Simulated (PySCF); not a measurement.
C3H7NO, charge +1, doublet (typed; the unrestricted solution is spin-contaminated), at a GFN2-xTB geometry (a state made from the parent by changing its charge; the spin is typed, not shown lowest); DF-HF/def2-SVP (PySCF).

Input for PySCF:
```python
from pyscf import gto, scf

mol = gto.Mole()
mol.atom = '''
    C     1.68329532   -0.09113492    0.47107214
    N     0.30909104   -0.14608122    0.16349990
    C    -0.42617618   -1.34232541    0.28466214
    C    -0.34916912    0.93542627   -0.43101806
    O    -1.52597055    0.94316640   -0.61483085
    H     2.04633719    0.93710356    0.48465930
    H     1.87719781   -0.57056285    1.43783359
    H     2.28710937   -0.66123588   -0.25266241
    H    -1.47165484   -1.09054420    0.51899731
    H    -0.49417325   -1.88764987   -0.67172278
    H     0.02006589   -2.01902430    1.01297292
    H     0.33154470    1.75735509   -0.70422756
'''
mol.basis = 'def2-svp'
mol.charge = 1
mol.spin = 1
mol.verbose = 4
mol.build()

mf = scf.UHF(mol)
mf.level_shift = 0.3
mf.max_cycle = 100
mf = mf.density_fit(auxbasis='def2-universal-jkfit')
mf.kernel()
```

What the program printed (banner, timings and long lists left out):

```
PySCF version 2.14.0

[INPUT] verbose = 4
[INPUT] num. atoms = 12
[INPUT] num. electrons = 39
[INPUT] charge = 1
[INPUT] spin (= nelec alpha-beta = 2S) = 1
[INPUT] symmetry False subgroup None
[INPUT] Mole.unit = angstrom
[INPUT] Symbol           X                Y                Z      unit          X                Y                Z       unit  Magmom
[INPUT]  1 C      1.683295320000  -0.091134920000   0.471072140000 AA    3.180967141562  -0.172220039184   0.890197329513 Bohr   0.0
[INPUT]  2 N      0.309091040000  -0.146081220000   0.163499900000 AA    0.584097413157  -0.276053497742   0.308970032394 Bohr   0.0
[INPUT]  3 C     -0.426176180000  -1.342325410000   0.284662140000 AA   -0.805356261013  -2.536627394945   0.537933482633 Bohr   0.0
[INPUT]  4 C     -0.349169120000   0.935426270000  -0.431018060000 AA   -0.659834007955   1.767699460023  -0.814506088141 Bohr   0.0
[INPUT]  5 O     -1.525970550000   0.943166400000  -0.614830850000 AA   -2.883666413652   1.782326185892  -1.161861919434 Bohr   0.0
[INPUT]  6 H      2.046337190000   0.937103560000   0.484659300000 AA    3.867016847612   1.770869078755   0.915873340723 Bohr   0.0
[INPUT]  7 H      1.877197810000  -0.570562850000   1.437833590000 AA    3.547389742533  -1.078207523351   2.717111697800 Bohr   0.0
[INPUT]  8 H      2.287109370000  -0.661235880000  -0.252662410000 AA    4.322010326227  -1.249554716936  -0.477462756873 Bohr   0.0
[INPUT]  9 H     -1.471654840000  -1.090544200000   0.518997310000 AA   -2.781024597491  -2.060829864733   0.980762775286 Bohr   0.0
[INPUT] 10 H     -0.494173250000  -1.887649870000  -0.671722780000 AA   -0.933852100586  -3.567141273371  -1.269372085831 Bohr   0.0
[INPUT] 11 H      0.020065890000  -2.019024300000   1.012972920000 AA    0.037919036546  -3.815402965842   1.914241390401 Bohr   0.0
[INPUT] 12 H      0.331544700000   1.757355090000  -0.704227560000 AA    0.626528681051   3.320919823710  -1.330797217771 Bohr   0.0

nuclear repulsion = 183.659466301356
number of shells = 51
number of NR pGTOs = 169
number of NR cGTOs = 105
basis = def2-svp
ecp = {}

******** <class 'pyscf.df.df_jk.DFUHF'> ********
method = DFUHF
initial guess = minao
damping factor = 0
level_shift factor = 0.3
DIIS = <class 'pyscf.scf.diis.CDIIS'>
diis_start_cycle = 1
diis_space = 8
diis_damp = 0
SCF conv_tol = 1e-09
SCF conv_tol_grad = None
SCF max_cycles = 100
direct_scf = False
number electrons alpha = 20  beta = 19
Set gradient conv threshold to 3.16228e-05
******** <class 'pyscf.df.df.DF'> ********
auxbasis = def2-universal-jkfit
init E= -247.77028630596

cycle= 1 E= -246.154634609484  delta_E= 1.62  |g|= 0.78  |ddm|=  2.3
cycle= 2 E= -246.43184568849  delta_E= -0.277  |g|= 0.377  |ddm|= 0.851
cycle= 3 E= -246.489772563833  delta_E= -0.0579  |g|= 0.0947  |ddm|= 0.295
cycle= 4 E= -246.499711022358  delta_E= -0.00994  |g|= 0.0529  |ddm|= 0.134
cycle= 5 E= -246.50466255908  delta_E= -0.00495  |g|= 0.0346  |ddm|= 0.0827
cycle= 6 E= -246.508226826262  delta_E= -0.00356  |g|= 0.0225  |ddm|= 0.0786
cycle= 7 E= -246.509902208364  delta_E= -0.00168  |g|= 0.0181  |ddm|= 0.0492
cycle= 8 E= -246.511162607553  delta_E= -0.00126  |g|= 0.0158  |ddm|= 0.0405
cycle= 9 E= -246.51304330854  delta_E= -0.00188  |g|= 0.012  |ddm|= 0.0734
cycle= 10 E= -246.513953131924  delta_E= -0.00091  |g|= 0.00847  |ddm|= 0.0508
cycle= 11 E= -246.514327533782  delta_E= -0.000374  |g|= 0.00557  |ddm|= 0.0333
cycle= 12 E= -246.514469912211  delta_E= -0.000142  |g|= 0.00317  |ddm|= 0.0223
cycle= 13 E= -246.514506500299  delta_E= -3.66e-05  |g|= 0.0017  |ddm|= 0.0105
cycle= 14 E= -246.514516935717  delta_E= -1.04e-05  |g|= 0.00111  |ddm|= 0.00658
cycle= 15 E= -246.514518892936  delta_E= -1.96e-06  |g|= 0.000496  |ddm|= 0.00174
cycle= 16 E= -246.514519654655  delta_E= -7.62e-07  |g|= 0.000354  |ddm|= 0.00178
cycle= 17 E= -246.514519930046  delta_E= -2.75e-07  |g|= 0.000198  |ddm|= 0.000882
cycle= 18 E= -246.514520081587  delta_E= -1.52e-07  |g|= 0.000152  |ddm|= 0.000538
cycle= 19 E= -246.51452018746  delta_E= -1.06e-07  |g|= 0.000129  |ddm|= 0.000479
cycle= 20 E= -246.514520294861  delta_E= -1.07e-07  |g|= 0.000101  |ddm|= 0.00057
cycle= 21 E= -246.51452037187  delta_E= -7.7e-08  |g|= 8.01e-05  |ddm|= 0.000539
cycle= 22 E= -246.514520416548  delta_E= -4.47e-08  |g|= 6.26e-05  |ddm|= 0.000427
cycle= 23 E= -246.514520450006  delta_E= -3.35e-08  |g|= 5.25e-05  |ddm|= 0.000518
cycle= 24 E= -246.514520458164  delta_E= -8.16e-09  |g|= 3.14e-05  |ddm|= 0.000189
cycle= 25 E= -246.514520462841  delta_E= -4.68e-09  |g|= 2.19e-05  |ddm|= 0.000205
cycle= 26 E= -246.514520463997  delta_E= -1.16e-09  |g|= 1.25e-05  |ddm|= 9e-05
cycle= 27 E= -246.51452046432  delta_E= -3.23e-10  |g|= 6.04e-06  |ddm|= 3.44e-05
Extra cycle  E= -246.514520464388  delta_E= -6.83e-11  |g|= 3.11e-06  |ddm|= 1.09e-05
converged SCF energy = -246.514520464388  <S^2> = 0.95408897  2S+1 = 2.1946198
```
